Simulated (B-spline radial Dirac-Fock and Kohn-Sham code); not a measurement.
**Binding energies of Db⁶³⁺ at several levels of theory**

System: Db⁶³⁺ in the configuration 1s2 2s2 2p6 3s2 3p6 3d10 4s2 4p6 4d6 (predicted ground configuration).

The density-functional columns are spherical, spin-unpolarised Dirac-Kohn-Sham results without Breit or QED terms: −ε is minus the orbital energy of the initial state and ΔSCF the difference of two total energies. The reference in the last column comes from multi-electron Dirac-Fock with separately optimised hole states, Breit and Lamb-shift corrections added in first order. All numbers are from a radial B-spline solver, in eV; a selection of levels is shown. For the 1s level of heavy atoms much of the gap between ΔSCF and the reference is the Breit and QED part, -1188.9 eV here; for other levels the error of the functional can be larger.

| level | LDA −ε | LDA ΔSCF | Dirac-Fock |
| --- | --- | --- | --- |
| K | 164669.4 | 165686.3 | 164479.0 |
| L1 | 35410.9 | 35642.7 | 35624.4 |
| L2 | 34504.2 | 34803.3 | 34610.5 |
| L3 | 26934.2 | 27153.2 | 27127.9 |
| M1 | 11926.8 | 12018.8 | 12081.5 |
| M2 | 11505.9 | 11604.9 | 11626.0 |
| M3 | 9659.5 | 9743.5 | 9782.7 |
| M4 | 9014.5 | 9112.3 | 9106.7 |
| M5 | 8671.4 | 8764.8 | 8768.4 |
| N1 | 5500.9 | 5548.7 | 5571.4 |
| N2 | 5307.6 | 5356.6 | 5355.8 |
| N3 | 4691.9 | 4735.4 | 4744.8 |
| N4,5 | 4332.0 | 4376.9 | 4370.8 |

Values without a named source are computed, but for edge energies of neutral atoms, which are taken from tables.
